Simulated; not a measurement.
Consider the redistribution: `[OH][GeH]([Cl])[Br]` + `BCC(C)F` → `[CH3][GeH]([OH])[Cl]` + `BCC(F)Br`.

Program: an electronic-structure code. Geometries: PBE0-D4/def2-TZVP. ΔE: electronic, gas phase. CCSD(T)/CBS adds triple-zeta CCSD(T) − MP2 to the extrapolated MP2 energy (def2 sets, frozen cores). Functionals use def2-TZVPP. For Br, Ge outer-core shells are correlated without core-valence functions, which leaves a few kJ/mol of doubt a bond. Scalar relativity is left out up to krypton. One conformer a species, not always the lowest.

Is it downhill or uphill in electronic energy at CCSD(T)/CBS, and by how much? (An estimate is asked.)

The calculation gave: Uphill: ΔE = +102.5 kJ/mol.

What do these levels give: r2SCAN-D4, ωB97X-V, B2PLYP, r2SCAN, MP2/def2-QZVPP, HF/CBS(def2)? (Best estimate.)

The calculation gave: r2SCAN-D4 105.2, ωB97X-V 106.5, B2PLYP 104.5, r2SCAN 105.1, MP2/def2-QZVPP 102.5, HF/CBS(def2) 120.1 kJ/mol.

Largest T1 diagnostic among the species: 0.010.

In def2-TZVPP, CCSD(T) changes the Hartree–Fock value by −18.3 kJ/mol (the triples alone add −2.6 kJ/mol) and MP2 changes it by −18.0 kJ/mol. From PBE to PBE0 (25 % exact exchange), in def2-TZVPP and without D4, ΔE moves by +6.3 kJ/mol.

Wall times of runs on species here (6 to 13 atoms): PBE0-D4/def2-TZVPP single point (4 runs), 2.7 to 3.1 s each; CCSD(T)/def2-TZVPP single point (4 runs), 1.8 to 3.4 min each. They ran on 4 threads of Arm Neoverse V1 or Arm Neoverse V2. The hosts were shared, and the program was a development build.
